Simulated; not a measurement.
AlCl2(CCH) (C2HAlCl2). Total charge 0; singlet. Geometry PBE0-D4/def2-SVP.

```xyz
6

Al   -0.7568   -0.3239   -0.8360
Cl   -2.7435   -0.7510   -0.3694
Cl   -0.1469   -0.4842   -2.8233
C     0.4597    0.1956    0.5077
C     1.2466    0.5327    1.3769
H     1.9408    0.8308    2.1441
```

LC-ωPBE has ω = 0.4 bohr⁻¹. HSE06 is defined as in plane-wave codes, on full-range PBE exchange.

Q: Estimate the orbital energies around the gap (eV) with r2SCAN-D4/def2-TZVP, PBE0-D4/def2-TZVPD, HSE06-D4/def2-TZVP, LC-ωPBE/def2-TZVP, ωB97M-V/def2-TZVP.

A: 
```
orbital  r2SCAN-D4/def2-TZVP  PBE0-D4/def2-TZVPD  HSE06-D4/def2-TZVP  LC-ωPBE/def2-TZVP  ωB97M-V/def2-TZVP
 HOMO−5                -8.99              -10.07               -9.63             -12.98             -12.40
 HOMO−4                -8.66               -9.77               -9.33             -12.62             -12.05
 HOMO−3                -8.56               -9.62               -9.18             -12.45             -11.86
 HOMO−2                -8.36               -9.44               -9.01             -12.27             -11.69
 HOMO−1                -7.83               -8.81               -8.39             -11.63             -11.05
   HOMO                -7.67               -8.67               -8.24             -11.48             -10.90
   LUMO                -2.27               -1.76               -2.09               0.38               0.10
 LUMO+1                -1.11               -0.87               -0.96               1.64               1.11
 LUMO+2                -0.97               -0.49               -0.80               1.86               1.64
 LUMO+3                 0.54                0.56                0.76               3.42               3.05
 LUMO+4                 1.89                0.94                1.59               3.76               3.09
 LUMO+5                 2.26                1.04                1.65               3.99               3.34
```

Timing: 5 timed runs behind this (inputs of 6 atoms) needed 2 to 5.5 s of wall time each (median 3.2 s), on 4 threads of Arm Neoverse V2. Of these: LC-wPBE/def2-TZVP single point, 2.1 s; r2SCAN-D4/def2-TZVP single point, 3.2 s; PBE0-D4/def2-TZVPD single point, 3.2 s; wB97M-V/def2-TZVP single point, 5.5 s. Launch command: `dft run in.yaml --threads 4 --pin off --events-out ev --progress --plain --max-ram 3916MiB`. Each time covers all that its run computed. The hosts were shared, and the program was a development build.
